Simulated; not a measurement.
Compare A (`F[Si@H]1C[Si@H](F)C1`) with its isomer B (`F[SiH](F)/C=C\[SiH3]`).

Calculated with an electronic-structure code (gas phase, PBE0-D4/def2-TZVP geometries, no zero-point term in ΔE). CCSD(T)/CBS adds triple-zeta CCSD(T) − MP2 to the extrapolated MP2 energy (def2 sets, frozen cores). DFT in def2-TZVPP. B3LYP here is the variant with VWN-RPA as its local correlation; programs differ in this. Each species was taken in one conformer, which may not be the lowest.

(1) Which isomer does CCSD(T)/CBS put lower? Give the gap. (Best estimate.)

(2) Give E(B) − E(A) in kcal/mol with B2PLYP, B3LYP, ωB97M-V, MP2/def2-TZVPP, HF/def2-TZVPP, B3LYP-D4, PBE-D4. (Best estimate.)

Largest T1 diagnostic: 0.012.

Results:

(1) The program gave: A, by 26.1 kcal/mol.

(2) Computed: B2PLYP 24.4, B3LYP 22.8, ωB97M-V 28.6, MP2/def2-TZVPP 28.4, HF/def2-TZVPP 18.9, B3LYP-D4 22.9, PBE-D4 28.6. None reverses the order clearly.

In def2-TZVPP, CCSD(T) changes the Hartree–Fock value by +5.8 kcal/mol (the triples alone add +0.0 kcal/mol) and MP2 changes it by +9.5 kcal/mol. From PBE to PBE0 (25 % exact exchange), in def2-TZVPP and without D4, E(B) − E(A) moves by +2.1 kcal/mol.

Wall-clock times of runs on species here (12 atoms): PBE0-D4/def2-TZVPP single point (2 runs), 1.6 to 3.1 s each; PBE0-D4/def2-TZVP relaxation (2 runs), 17 to 27 s each. They ran on one NVIDIA H100 GPU, with 2 threads of AMD EPYC 7R13. The hosts and some GPUs were shared, so the times are rough. The program was a development build.
